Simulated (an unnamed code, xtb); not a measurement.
C6H7FN+: which of two isomers lies lower

Structure I is `FCc1cc[nH+]cc1`, a singlet and structure II is `Cc1cc[nH+]cc1F`, a singlet. Both are isolated ions in the gas phase, relaxed with B3LYP-D3(BJ)/def2-SVP; the shapes shown needn't be the lowest conformers.

I (Å):

```xyz
15

C    -0.4069   -2.9528   -1.8833
C    -0.3325   -2.0910   -0.6535
C    -0.4491   -2.6701    0.6206
C    -0.3783   -1.8650    1.7433
C    -0.0813    0.0644    0.3932
C    -0.1459   -0.7002   -0.7556
F    -0.5951   -4.2603   -1.5443
N    -0.1983   -0.5341    1.6003
H    -1.2405   -2.6102   -2.5240
H     0.5292   -2.8493   -2.4628
H    -0.5942   -3.7455    0.7227
H    -0.4607   -2.2466    2.7624
H    -0.1483    0.0454    2.4392
H     0.0613    1.1461    0.3891
H    -0.0507   -0.2095   -1.7264
```

II (Å):

```yaml
atoms:
  - { symbol: C, position_ang: [-0.5860, -3.1652, -1.7030] }
  - { symbol: C, position_ang: [-0.3758, -2.2015, -0.5834] }
  - { symbol: C, position_ang: [0.4399, -2.4724, 0.5278] }
  - { symbol: C, position_ang: [0.5979, -1.5376, 1.5389] }
  - { symbol: C, position_ang: [-0.8413, -0.0235, 0.4139] }
  - { symbol: C, position_ang: [-1.0121, -0.9426, -0.6063] }
  - { symbol: F, position_ang: [-1.7911, -0.6268, -1.6205] }
  - { symbol: N, position_ang: [-0.0413, -0.3534, 1.4512] }
  - { symbol: H, position_ang: [-0.0288, -4.0965, -1.5448] }
  - { symbol: H, position_ang: [-1.6585, -3.3986, -1.8085] }
  - { symbol: H, position_ang: [-0.2720, -2.7134, -2.6585] }
  - { symbol: H, position_ang: [0.9598, -3.4285, 0.6045] }
  - { symbol: H, position_ang: [1.2197, -1.7027, 2.4196] }
  - { symbol: H, position_ang: [0.0814, 0.3285, 2.2011] }
  - { symbol: H, position_ang: [-1.3252, 0.9542, 0.4135] }
```

**Question.** Estimate which is lower in electronic energy at CCSD(T)/def2-SVP + ΔMP2/def2-TZVPP, and by roughly how much.

**Answer.** Too close to call at this level: CCSD(T)/def2-SVP + ΔMP2/def2-TZVPP gives E(II) − E(I) = −5.83 kJ/mol.

Level by level:

```json
{"level": "GFN2-xTB", "geometry": "GFN2-xTB", "E(II) − E(I) (kJ/mol)": "−14.24", "departure from the last row (kJ/mol)": "−8.41", "job, with rough time for the two": "optimisation"}
{"level": "HF/STO-3G", "geometry": "GFN2-xTB", "E(II) − E(I) (kJ/mol)": "−24.44", "departure from the last row (kJ/mol)": "−18.61", "job, with rough time for the two": "single point, 0.4 s"}
{"level": "r2SCAN-D4/def2-SVP", "geometry": "GFN2-xTB", "E(II) − E(I) (kJ/mol)": "−19.45", "departure from the last row (kJ/mol)": "−13.62", "job, with rough time for the two": "single point, 4.1 s"}
{"level": "B3LYP-D3(BJ)/def2-SVP", "geometry": "B3LYP-D3(BJ)/def2-SVP", "E(II) − E(I) (kJ/mol)": "−13.32", "departure from the last row (kJ/mol)": "−7.49", "job, with rough time for the two": "optimisation, 50 s"}
{"level": "HF/def2-SVP", "geometry": "B3LYP-D3(BJ)/def2-SVP", "E(II) − E(I) (kJ/mol)": "+6.51", "departure from the last row (kJ/mol)": "+12.33", "job, with rough time for the two": "part of the CCSD(T) run"}
{"level": "MP2/def2-SVP", "geometry": "B3LYP-D3(BJ)/def2-SVP", "E(II) − E(I) (kJ/mol)": "−10.20", "departure from the last row (kJ/mol)": "−4.38", "job, with rough time for the two": "part of the CCSD(T) run"}
{"level": "CCSD(T)/def2-SVP", "geometry": "B3LYP-D3(BJ)/def2-SVP", "E(II) − E(I) (kJ/mol)": "−7.73", "departure from the last row (kJ/mol)": "−1.90", "job, with rough time for the two": "single point"}
{"level": "CCSD(T)/def2-SVP + ΔMP2/def2-TZVPP", "geometry": "B3LYP-D3(BJ)/def2-SVP", "E(II) − E(I) (kJ/mol)": "−5.83", "departure from the last row (kJ/mol)": "", "job, with rough time for the two": "single point, 1.7 min"}
```

As drawn, both hold the same kinds of bond in the same numbers. Structure I has 0 methyl groups, II 1.

HF/def2-SVP puts the two in the other order. The largest departure from CCSD(T)/def2-SVP + ΔMP2/def2-TZVPP is that of HF/STO-3G, 18.61 kJ/mol. The last row adds to CCSD(T) the change of the MP2 difference between the two basis sets, here +1.90 kJ/mol.

With thermal terms from frequencies at re-optimised GFN2-xTB minima (ideal gas, soft modes damped towards free rotors, one conformer each, 298.15 K, 1 atm): on the last row, ΔE + ΔZPE = −6.90, ΔH = −5.86, ΔG = −7.54 kJ/mol.

The correlated steps freeze 8 core orbitals. Programs: unnamed code, xtb 6.7.1; the last row on 4 threads of Arm Neoverse V1 on a shared host.
